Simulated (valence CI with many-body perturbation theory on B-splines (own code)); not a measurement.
The numbers below are computed, except where a source is named.
**From CI to CI+MBPT in Bk LXVI**

Method: configuration interaction combined with many-body perturbation theory (CI+MBPT): four valence electrons over a frozen Dirac-Fock core [Ar] 3d10, radial functions for each j: 11 s, 11 p, 9 d, 7 f, 5 g, 2 h, 1 i, with the one-electron correlation potential Σ1 (screened to all orders), the two-electron term Σ2, the three-electron term Σ3, Breit, model QED; selected single and double excitations, second order for the rest (own B-spline code, finite nucleus).

No measured spectrum was set against this ion. As an estimate, large intervals hold to a few tenths of a per cent, small ones and those within an open d or f shell to about a per cent.

Each rung adds one term. CI alone is the Dirac-Coulomb CI over the frozen core; QED comes last and gives the full result, which names the levels. Energies are above (4s^2 4p1/2^2) J=0 on the same rung, in eV.

Levels are named by their leading jj configuration (3d3/2^4 stands for four electrons in 3d with j = 3/2), which in mixed levels can hold well under half, so a name can repeat and another be missing. Letters in brackets count levels of one name in rising energy.

```
                     Level  CI alone
    (4s^2 4p1/2 4p3/2) J=1     414.1
    (4s^2 4p1/2 4p3/2) J=2     420.4
    (4s 4p1/2^2 4p3/2) J=2     577.5
    (4s 4p1/2^2 4p3/2) J=1     599.1
    (4s^2 4p1/2 4d3/2) J=2     652.9
    (4s^2 4p1/2 4d3/2) J=1     682.7
    (4s^2 4p1/2 4d5/2) J=2     752.4
    (4s^2 4p1/2 4d5/2) J=3     754.2
    (4s 4p1/2^2 4d3/2) J=1     817.9
    (4s 4p1/2^2 4d3/2) J=2     824.1
        (4s^2 4p3/2^2) J=2     839.3
        (4s^2 4p3/2^2) J=0     852.8
    (4s 4p1/2^2 4d5/2) J=3     913.6
    (4s 4p1/2^2 4d5/2) J=2     925.6
(4s 4p1/2 4p3/2^2) J=2 [a]     984.1
    (4s 4p1/2 4p3/2^2) J=3     998.3
```

(1) What do these energies become with core correlation, Breit and QED?

(2) How does the ionisation energy move along the ladder, and which term matters most?

## Answers

(1) (4s^2 4p1/2 4p3/2) J=1 410.7 (-3.36); (4s^2 4p1/2 4p3/2) J=2 416.8 (-3.58); (4s 4p1/2^2 4p3/2) J=2 573.4 (-4.09); (4s 4p1/2^2 4p3/2) J=1 594.4 (-4.74); (4s^2 4p1/2 4d3/2) J=2 647.3 (-5.56); (4s^2 4p1/2 4d3/2) J=1 675.9 (-6.74); (4s^2 4p1/2 4d5/2) J=2 745.3 (-7.18); (4s^2 4p1/2 4d5/2) J=3 746.9 (-7.23); (4s 4p1/2^2 4d3/2) J=1 811.9 (-6.06); (4s 4p1/2^2 4d3/2) J=2 817.9 (-6.25); (4s^2 4p3/2^2) J=2 832.4 (-6.86); (4s^2 4p3/2^2) J=0 845.9 (-6.88); (4s 4p1/2^2 4d5/2) J=3 905.8 (-7.78); (4s 4p1/2^2 4d5/2) J=2 917.8 (-7.88); (4s 4p1/2 4p3/2^2) J=2 [a] 976.9 (-7.15); (4s 4p1/2 4p3/2^2) J=3 990.6 (-7.73).

(2) CI alone 4952.0, + Σ1 4954.3, + Σ2 4955.0, + Σ3 4954.8, + Breit 4945.8, + QED 4945.3 eV. The largest step is Breit, -9.0 eV. NIST lists 4940 ± 30 eV (theoretical).

Timing: the run behind this took 2.9 min of wall time on one thread of Arm Neoverse V2. The host was shared with other jobs.
